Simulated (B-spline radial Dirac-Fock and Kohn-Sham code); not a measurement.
X-ray form factors of californium in several charge states

These are calculated numbers from a radial atomic solver; the model is Dirac-Fock orbitals of the configuration average with a finite nucleus.

Configurations: Cf⁹³⁺ [He] 2s2 2p1; Cf⁹⁴⁺ [He] 2s2; Cf⁹⁷⁺ 1s1. The first column is f₀ of Cf⁹³⁺, the others are differences from it.

```csv
s (Å⁻¹),Cf⁹³⁺,Δ Cf⁹⁴⁺,Δ Cf⁹⁷⁺
0,5.000,-1.000,-4.000
0.05,5.000,-1.000,-4.000
0.1,4.999,-1.000,-3.999
0.15,4.998,-1.000,-3.999
0.2,4.997,-0.999,-3.997
0.25,4.996,-0.999,-3.996
0.3,4.994,-0.998,-3.994
0.35,4.992,-0.998,-3.992
0.4,4.989,-0.997,-3.990
0.45,4.987,-0.996,-3.987
0.5,4.983,-0.995,-3.984
0.6,4.976,-0.993,-3.977
0.7,4.967,-0.990,-3.968
0.8,4.958,-0.987,-3.959
0.9,4.946,-0.984,-3.948
1,4.934,-0.980,-3.936
1.1,4.920,-0.976,-3.922
1.2,4.905,-0.972,-3.908
1.4,4.872,-0.962,-3.875
1.6,4.834,-0.951,-3.838
```
